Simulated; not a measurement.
Values are calculated unless marked as measured or tabulated.
Level of theory: scalar-relativistic Kohn-Sham, exchange-only LDA, spin-polarised, spherical densities, finite nucleus; open shells are filled with parallel spins first (spin-orbit coupling, left out, can overturn this in heavy ions); Fermi nuclear charge, rms radius of each element as measured or else 0.836 A^(1/3) + 0.57 fm (a radial shooting solver on a logarithmic mesh with Libxc functionals). Response by self-consistent Sternheimer equations with the Hartree and adiabatic exchange-only LDA kernel, the relativistic mass of each level held fixed and spin-orbit coupling left out. For heavy and open-shell atoms this level of theory can miss by tens of per cent. Rank Ge3+, Pa3+, Md+, C, Am+ (NIST ground configurations) by static dipole polarisability, largest first.

Answer. Am+ 60.78, Md+ 47.33, C 14.87, Pa3+ 13.42, Ge3+ 5.821 bohr^3.

Cost: 5 timed runs behind this needed 0.34 to 7.8 s of wall time each (median 3.6 s), on one thread (processor not recorded).
